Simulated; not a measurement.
Values are calculated unless marked as measured or tabulated.
Species: Pa26+. Configuration: [Kr] 4d10 4f14 5s2 5p3 (the NIST ground configuration).

Code: a radial shooting solver on a logarithmic mesh with Libxc functionals. Model: Dirac Kohn-Sham, PBE, spin-unpolarised, spherical densities, point nucleus; open shells are shared between the two j in proportion to 2j + 1.

Energy parts (hartree):
part                       energy
total                 -27025.5813
kinetic                33024.2843
electron-nucleus      -68038.6003
Hartree                 8431.8384
exchange-correlation    -443.1037

Orbitals (lengths in bohr, moments of r in powers of bohr):
\begin{tabular}{lrrrr}
orbital & occ. & eigenvalue (hartree) & <r> & <1/r> \\ \hline
1s1/2 & 2 & -4170.439 & 0.01386 & 120.7 \\
2s1/2 & 2 & -795.9238 & 0.05743 & 30.42 \\
2p1/2 & 2 & -767.9942 & 0.04659 & 30.30 \\
2p3/2 & 4 & -634.6073 & 0.05668 & 22.51 \\
3s1/2 & 2 & -218.2425 & 0.1494 & 11.08 \\
3p1/2 & 2 & -205.6099 & 0.1404 & 10.98 \\
3p3/2 & 4 & -174.8909 & 0.1586 & 8.916 \\
3d3/2 & 4 & -154.9285 & 0.1368 & 8.820 \\
3d5/2 & 6 & -148.6512 & 0.1421 & 8.400 \\
4s1/2 & 2 & -72.71874 & 0.3237 & 4.772 \\
4p1/2 & 2 & -67.03921 & 0.3220 & 4.660 \\
4p3/2 & 4 & -58.95649 & 0.3570 & 3.957 \\
4d3/2 & 4 & -49.90928 & 0.3528 & 3.785 \\
4d5/2 & 6 & -48.39953 & 0.3631 & 3.640 \\
4f5/2 & 6 & -36.52253 & 0.3489 & 3.391 \\
4f7/2 & 8 & -36.12246 & 0.3538 & 3.337 \\
5s1/2 & 2 & -32.52892 & 0.6367 & 2.278 \\
5p1/2 & 1 & -30.16980 & 0.6525 & 2.194 \\
5p3/2 & 2 & -27.78336 & 0.7065 & 1.958 \\
\end{tabular}

The highest occupied level is 5p3/2 at -756.02 eV. Summed over all electrons, <r^2> = 7.511 bohr^2, which gives a Langevin (diamagnetic) susceptibility term of -5.95 x 10^-6 cm^3/mol. For comparison, the ionisation energy in NIST's Atomic Spectra Database is 790 eV (theoretical). In exact Kohn-Sham theory the highest level is minus the ionisation energy, but local and semilocal functionals leave it too shallow, through self-interaction and a potential that decays too fast; potentials with the right tail come closer. The density falls to 0.001 e/bohr^3 at r = 1.51 bohr.

Beside tabulated values, note that spin-unpolarised runs miss the spin-polarisation part of the exchange energy of open shells.

The calculation behind this took 0.16 s of wall time on one thread (processor not recorded).
